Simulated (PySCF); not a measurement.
Ligand exchange on a metal centre used in film growth or etching (Hf F-OCH3). All species are isolated molecules in the gas phase. One relaxed conformer stands for each flexible species; it need not be the lowest.

Method: PBE-D3(BJ)/def2-TZVP // r2SCAN-D4/def2-SVP in PySCF. All candidates: neutral, multiplicity 1. 

```json
{
  "HOMO": "-10.10 eV",
  "LUMO": "-1.65 eV",
  "HOMO–LUMO gap": "8.45 eV"
}
```

Question: Name which member has these values.
A) [Hf(F)(OCH3)3]
B) [Hf(F)4]
C) [Hf(F)2(OCH3)2]
D) [Hf(F)3(OCH3)]

Answer: B, [Hf(F)4]. The others give [Hf(F)(OCH3)3]: -6.32 eV, -0.71 eV, 5.61 eV; [Hf(F)3(OCH3)]: -7.51 eV, -1.24 eV, 6.27 eV; [Hf(F)2(OCH3)2]: -6.85 eV, -0.94 eV, 5.90 eV
